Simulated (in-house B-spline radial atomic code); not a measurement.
Ionisation energies along the 54-electron series, configuration [Kr] 4d10 4f8, as differences of self-consistent energies. NIST's values go from ground level to ground level; the uncertainty of those that are theory runs from under 0.1 % in few-electron ions to several per cent in heavy many-electron ones. Computed with a B-spline radial code for spherical atoms: non-relativistic Hartree-Fock, average of the configuration, point nuclei.

This level leaves out relativity, spin-orbit splitting included, which matters for heavy ions.

```csv
ion,configuration after,ionisation energy (eV),IE/(q+1)² (eV),-ε less Coulomb ΔSCF (eV),tabulated value (eV),tabulated kind,computed minus tabulated (eV)
Tm15+,[Kr] 4d10 4f7,334.3,1.3057,3.0514,352,tabulated theory,-17.7
Yb16+,[Kr] 4d10 4f7,374.5,1.2957,3.0722,396,tabulated theory,-21.5
Lu17+,[Kr] 4d10 4f7,?,?,?,?,tabulated theory,?
Hf18+,[Kr] 4d10 4f7,460.5,1.2757,3.1128,481,tabulated theory,-20.5
Ta19+,[Kr] 4d10 4f7,506.3,1.2658,3.1322,530,tabulated theory,-23.7
W20+,[Kr] 4d10 4f7,554.0,1.2562,3.151,543.4,semi-empirical,10.6
Re21+,[Kr] 4d10 4f7,603.5,1.2468,3.169,620,tabulated theory,-16.5
Os22+,[Kr] 4d10 4f7,654.8,1.2377,3.1863,670,tabulated theory,-15.2
Ir23+,[Kr] 4d10 4f7,707.8,1.2289,3.2029,720,tabulated theory,-12.2
Pt24+,[Kr] 4d10 4f7,762.7,1.2204,3.2188,760,tabulated theory,2.7
Au25+,[Kr] 4d10 4f7,819.4,1.2121,3.234,820,tabulated theory,-0.6
Hg26+,[Kr] 4d10 4f7,877.9,1.2042,3.2486,880,tabulated theory,-2.1
Tl27+,[Kr] 4d10 4f7,938.1,1.1965,3.2626,930,tabulated theory,8.1
Pb28+,[Kr] 4d10 4f7,1000.1,1.1892,3.2761,990,tabulated theory,10.1
Bi29+,[Kr] 4d10 4f7,?,?,?,?,tabulated theory,?
Po30+,[Kr] 4d10 4f7,1129.4,1.1752,3.3013,1120,tabulated theory,9.4
At31+,[Kr] 4d10 4f7,?,?,?,?,tabulated theory,?
Rn32+,[Kr] 4d10 4f7,1265.7,1.1623,3.3246,1250,tabulated theory,15.7
Fr33+,[Kr] 4d10 4f7,1336.5,1.1561,3.3356,1320,tabulated theory,16.5
Ra34+,[Kr] 4d10 4f7,1409.0,1.1502,3.3461,1390,tabulated theory,19.0
Ac35+,[Kr] 4d10 4f7,1483.3,1.1445,3.3563,1460,tabulated theory,23.3
Th36+,[Kr] 4d10 4f7,1559.3,1.139,3.3661,1530,tabulated theory,29.3
Pa37+,[Kr] 4d10 4f7,1637.1,1.1337,3.3755,1600,tabulated theory,37.1
```

Task: Fill in the row of Lu17+.

Result: ionisation energy (eV): 416.6; IE/(q+1)² (eV): 1.2857; -ε less Coulomb ΔSCF (eV): 3.0927; tabulated value (eV): 438; computed minus tabulated (eV): -21.4.

Task: Fill in the row of Bi29+.

Result: ionisation energy (eV): 1063.9; IE/(q+1)² (eV): 1.1821; -ε less Coulomb ΔSCF (eV): 3.2889; tabulated value (eV): 1060; computed minus tabulated (eV): 3.9.

Task: Fill in the row of At31+.

Result: ionisation energy (eV): 1196.7; IE/(q+1)² (eV): 1.1686; -ε less Coulomb ΔSCF (eV): 3.3132; tabulated value (eV): 1180; computed minus tabulated (eV): 16.7.

Timing: 46 timed runs behind this needed 0.05 to 0.29 s of wall time each (median 0.09 s), on one thread (processor not recorded).
